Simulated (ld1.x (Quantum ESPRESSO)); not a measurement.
# Transferability test, PAW potential for Dy (Z = 66)

```
Element                 : Dy
Generator               : ld1.x (Quantum ESPRESSO) 7.5
Type                    : PAW
Functional              : PBE
Relativity              : scalar-relativistic
Frozen core             : [Kr] 4d10
Valence charge          : 20
Reference configuration : 4f10 5s2 5p6 5d0 6s0.5 6p0 (charge +1.5)
Partial waves           : 5s (bound): rcut 1.75, rcutus 1.90 bohr; 6s (bound): rcut 1.75, rcutus 1.90 bohr; 5p (bound): rcut 2.10, rcutus 2.40 bohr; 6p (bound, empty): rcut 2.10, rcutus 2.40 bohr; 5d (bound, empty): rcut 2.20, rcutus 2.35 bohr; 5d channel at -0.05 Ry: rcut 2.20, rcutus 2.35 bohr; 4f (bound): rcut 1.35, rcutus 1.65 bohr; 4f channel at -0.6 Ry: rcut 1.35, rcutus 1.65 bohr
Local potential         : all-electron potential smoothed inside 2.25 bohr (lloc = -2)
Core correction         : Bessel-smoothed model core, default radius (core density twice the valence density)
Augmentation charge     : PSQ, inside the norm-conserving radii
```

Energies are relative to the spin-unpolarised reference configuration 4f10 5s2 5p6 5d0 6s0.5 6p0; without spin polarisation the order of configurations can differ from experiment.

```json
{"valence configuration": "4f10 5s2 5p6 5d0 6s2 6p0", "charge": "0", "ΔE all-electron (eV)": "-11.349", "error AE − PS (meV)": "+4.5"}
{"valence configuration": "4f10 5s2 5p6 5d0 6s1 6p0", "charge": "+1", "ΔE all-electron (eV)": "-5.113", "error AE − PS (meV)": "+1.9"}
{"valence configuration": "4f10 5s2 5p6 5d0 6s0 6p0", "charge": "+2", "ΔE all-electron (eV)": "6.554", "error AE − PS (meV)": "-2.6"}
{"valence configuration": "4f9 5s2 5p6 5d1 6s1 6p0", "charge": "+1", "ΔE all-electron (eV)": "-0.132", "error AE − PS (meV)": "-131"}
{"valence configuration": "4f10 5s2 5p6 5d0 6s1 6p1", "charge": "0", "ΔE all-electron (eV)": "-8.676", "error AE − PS (meV)": "+3.7"}
{"valence configuration": "4f10 5s1 5p6 5d0 6s2 6p0", "charge": "+1", "ΔE all-electron (eV)": "43.404", "error AE − PS (meV)": "-44"}
{"valence configuration": "4f9 5s2 5p6 5d0 6s2 6p0", "charge": "+1", "ΔE all-electron (eV)": "-1.130", "error AE − PS (meV)": "-108"}
```

Levels in the configuration 4f9 5s2 5p6 5d0 6s2 6p0:

```tsv
level	all-electron (eV)	pseudo (eV)
4f	-17.936	-18.279
5s	-61.599	-61.585
5p	-37.106	-37.067
6s	-10.445	-10.442
```

Cost: the run behind this needed 2.9 s on one thread (processor not recorded).
